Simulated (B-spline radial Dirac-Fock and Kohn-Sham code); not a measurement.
## Core and valence levels of Ra²⁺

System: Ra²⁺ in the configuration [Xe] 4f14 5d10 6s2 6p6, inside a Watson sphere of charge -2 and radius 2.7 Å (a model of the Madelung potential; inside it an electron's potential energy is raised by 10.7 eV); nuclear rms radius 5.7211 fm (A = 226).

Input file task.json (cfg lists n, l and occupation; rrms is the nuclear radius in fm):

```json
{"items": [{
  "Z": 88,
  "q": 2,
  "cfg": [[1, 0, 2], [2, 0, 2], [2, 1, 6], [3, 0, 2], [3, 1, 6], [3, 2, 10], [4, 0, 2], [4, 1, 6], [4, 2, 10], [4, 3, 14], [5, 0, 2], [5, 1, 6], [5, 2, 10], [6, 0, 2], [6, 1, 6]],
  "A": 226,
  "rrms": 5.7211,
  "watson": [-2, 2.7],
  "do": ["binding"]
}]}
```

Launch: `python xray_run.py task.json out`

These are calculated numbers from a radial atomic solver; the model is Dirac-Fock ΔSCF + Breit + QED. No correlation. Energies are counted from the vacuum level.

All terms are in eV, carry their sign (relaxation lowers the binding energy) and add up to the binding energy; ⟨r⟩ is the mean radius of the orbital in the initial state.

```
subshell  −ε (Koopmans)  relaxation    Gaunt  retardation      QED  binding energy  ⟨r⟩ (bohr)
      1s       104649.2     -100.06  -454.72        43.53  -218.72        103919.3       0.015
      2s        19393.4      -59.60   -53.80         4.08   -35.14         19248.9       0.060
   2p1/2        18643.7      -65.13   -91.35         9.04    -2.01         18494.2       0.049
   2p3/2        15564.4      -59.84   -59.15        13.72    -4.33         15454.8       0.059
      3s         4890.7      -33.14   -10.28         0.74    -8.25          4839.8       0.157
   3p1/2         4551.9      -34.62   -17.71         1.45    -0.70          4500.4       0.148
   3p3/2         3843.1      -31.71   -10.99         2.70    -1.13          3802.0       0.165
   3d3/2         3302.4      -35.26    -7.81         0.74     0.61          3260.7       0.143
   3d5/2         3156.7      -34.28    -5.39         0.81     0.24          3118.0       0.148
      4s         1244.3      -14.48    -2.18         0.15    -2.13          1225.7       0.343
   4p1/2         1092.9      -14.57    -3.92         0.30    -0.12          1074.6       0.343
   4p3/2          910.1      -13.02    -2.15         0.61    -0.24           895.3       0.377
   4d3/2          665.7      -13.19    -1.11         0.08     0.19           651.7       0.377
   4d5/2          631.5      -12.72    -0.55         0.10     0.10           618.4       0.387
   4f5/2          310.3      -13.25     0.26        -0.10     0.16           297.3       0.384
   4f7/2          301.8      -13.00     0.50        -0.10     0.13           289.4       0.390
      5s          273.4       -4.96    -0.36         0.01    -0.47           267.6       0.737
   5p1/2          214.7       -4.71    -0.68         0.04     0.00           209.3       0.773
   5p3/2          174.6       -4.07    -0.30         0.11    -0.02           170.4       0.850
   5d3/2          86.03       -3.43    -0.03        -0.01     0.06           82.61       0.979
   5d5/2          80.18       -3.25     0.06        -0.01     0.04           77.02       1.009
      6s          45.20       -0.80    -0.04         0.00    -0.08           44.28       1.705
   6p1/2          27.52       -0.72    -0.08         0.00     0.01           26.73       1.908
   6p3/2          21.09       -0.52    -0.02         0.01     0.00           20.56       2.133
```

For the deepest level, K (1s), the Breit terms make up -0.396 % of the binding energy, QED -0.210 % and orbital relaxation -0.096 %.

Spin-orbit splittings: 2p 3039.4 eV, 3p 698.4 eV, 3d 142.7 eV, 4p 179.3 eV, 4d 33.28 eV, 4f 7.95 eV, 5p 38.95 eV, 5d 5.59 eV.
